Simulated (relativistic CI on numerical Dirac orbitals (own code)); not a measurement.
**Crystal-field levels of Bk³⁺, 5f8**

Calculated by Dirac-Coulomb-Breit CI, orbitals from a KLI potential per configuration, QED by a radiative potential, valence Slater integrals scaled by 0.7, one configuration in a parametric crystal field (own radial code).

Field parameters in Wybourne normalisation; cubic f-shell fields have B⁴₄ = √(5/14) B⁴₀ and B⁶₄ = −√(7/2) B⁶₀. The field is a parameter set, without covalency.

S and J are read from ⟨S²⟩ = S(S + 1) and ⟨J²⟩ = J(J + 1) of each level; they are not fictitious spins.

Oh, B40 = -2780, B60 = -360 cm⁻¹, the lowest 10 levels:

```tsv
E (cm⁻¹)	Degeneracy	Irrep	S	J
0.0	2	E	2.66	5.99
23.2	3	T2	2.65	5.99
93.0	1	A2	2.65	5.99
303	3	T2	2.64	5.99
355	3	T1	2.63	5.98
401	1	A1	2.63	5.97
3505	3	T2	2.31	4.01
3979	2	E	2.31	4.02
3997	3	T1	2.31	4.03
4030	1	A1	2.31	4.04
```

D4h, B20 = 6020, B40 = -2590, B44 = -3300, B60 = 790, B64 = -730 cm⁻¹, the lowest 10 levels:

```tsv
E (cm⁻¹)	Degeneracy	Irrep	S	J
0.0	1	B1	2.66	5.99
0.4	1	B2	2.66	5.99
895	2	E	2.65	5.94
1571	1	A1	2.64	5.86
1666	1	A2	2.64	5.87
2164	2	E	2.64	5.84
2393	1	B1	2.64	5.84
3209	1	B2	2.62	5.93
3257	2	E	2.63	5.96
3290	1	A1	2.63	5.98
```

The next free-ion level lies 3593 cm⁻¹ above the lowest; the field splits the ground level into components whose J stays near 6 as long as their spread is small against that gap.

Levels of this model without a field, named by their leading LS term (the scale mimics covalency, so terms lie below those of the real free ion): ⁷F6 0, ⁷F4 3593, ⁷F5 5151, ⁷F2 7432, ⁷F3 7447, ⁷F1 9465, ⁷F0 9546, ³H6 12726 cm⁻¹.
